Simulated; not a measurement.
Energy difference R1 → P1 + P2, each structure at its B3LYP-D3(BJ)/def2-TZVP stationary point, reached from a drawn start (curvature not checked).
R1, Cl2Cu (SMILES [Cl][Cu][Cl]) (charge 0, multiplicity 2):
```xyz
3

Cu     0.000     0.000    -0.002
Cl     2.080    -0.004     0.009
Cl    -2.080     0.004    -0.007
```
P1: ClCu (SMILES [Cl][Cu]), charge 0, multiplicity 1.
P2: Cl atom, charge 0, multiplicity 2.

P less R. No zero-point or thermal terms; singlets are restricted closed shells; open shells are unrestricted; no spin–orbit coupling. The spin states of the d-block species are the ones drawn and need not be the lowest.

Frozen-core correlation throughout.

Codes used: unnamed code (Gaussian orbitals). All values are computed, each at the level named.

```
level              reaction energy (kJ/mol)
-----------------  ------------------------
HF/def2-QZVPP                         296.1
revPBE/def2-TZVPP                     261.9
B97M-V/def2-TZVPP                     282.6
BHLYP/def2-TZVPP                      230.6
MP2/def2-SVP                          113.2
MP2/def2-TZVPP                        112.5
CCSD/def2-SVP                         186.0
CCSD/def2-TZVPP                       205.6
CCSD/def2-QZVPP                         ___
```

### Question
Fill in the missing entries.

### Answer

- CCSD/def2-QZVPP, reaction energy (kJ/mol): 219.8

The program is a first-principles code.
